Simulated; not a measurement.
Results of a calculation; reference values are marked as such.
Polarisability of the berkelium ion Bk5+, [Rn] 5f6, at imaginary frequency. Code: a radial shooting solver on a logarithmic mesh with Libxc functionals. Model: scalar-relativistic Kohn-Sham, exchange-only LDA, spin-unpolarised, spherical densities, finite nucleus; Fermi nuclear charge, rms radius 5.82 fm (estimated from 0.836 A^(1/3) + 0.57 fm). Response by self-consistent Sternheimer equations with the Hartree and adiabatic exchange-only LDA kernel, the relativistic mass of each level held fixed and spin-orbit coupling left out.

w (hartree),alpha1(iw) (bohr^3)
0.00266,5.085
0.0143,5.085
0.0360,5.082
0.0697,5.072
0.118,5.047
0.186,4.992
0.280,4.882
0.413,4.676
0.605,4.320
0.892,3.751
1.35,2.946
2.12,1.995
3.59,1.103
6.94,0.4477
17.5,0.1049

Static values: alpha1 = 5.085 bohr^3 (0.7536 angstrom^3; uncoupled 9.745). C6 = 32.55, triple-dipole C9 = 116.2 atomic units. One-pole (London) frequency 4 C6 / (3 alpha1^2) = 1.678 hartree, against 2.315 for minus the highest occupied eigenvalue.

Time and hardware: the run behind this needed 1.5 s of wall time on one thread (processor not recorded).
